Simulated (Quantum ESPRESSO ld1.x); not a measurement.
Results of a calculation; reference values are marked as such.
The table gives one normalised radial function P(r) = r R(r) (large component) of Fr3+ in [Xe] 4f14 5d(3/2: 4, 5/2: 5) 6s2 6p5 (r in bohr). Code: ld1.x of Quantum ESPRESSO 7.5. Model: Dirac Kohn-Sham, LDA (Slater exchange, Perdew-Zunger correlation), spin-unpolarised, spherical densities, point nucleus; open shells fill j = l - 1/2 first.

r	P
0.001402	0.0001
0.002194	0.0003
0.003407	0.0007
0.005333	0.0021
0.008347	0.0063
0.01296	0.0179
0.02028	0.0496
0.03175	0.1254
0.0493	0.2639
0.07716	0.4167
0.1198	0.3445
0.1875	-0.1810
0.2935	-0.6252
0.4557	-0.0374
0.7133	0.9948
1.116	1.0072
1.733	0.3773
2.713	0.0482
4.213	0.0015
6.594	0.0000

Which n and l does it have? It may be an empty orbital.

Answer. n = 5, l = 2: the number of nodes gives n - l - 1 = 2, the rise at small r points to l (for j = l - 1/2 the large component starts as r^gamma with gamma = sqrt(l^2 - (Z/c)^2) = 1.90 and the r^(l+1) term takes over further out; the orbital of l - 1 with the same j starts with the same power, but with a larger coefficient, and does not steepen), and the extent must fit the shell. The curve is that of 5d3/2; the two j differ most near the nucleus, where j = l - 1/2 has the larger amplitude, and in heavy atoms j = l - 1/2 is also the more compact. 5d3/2: eigenvalue -93.276 eV, 2 radial nodes at r = 0.166, 0.463 bohr, <r> = 1.00 bohr, 90 % of the charge inside 1.47 bohr.

The calculation behind this took 0.88 s of wall time on one thread (processor not recorded).
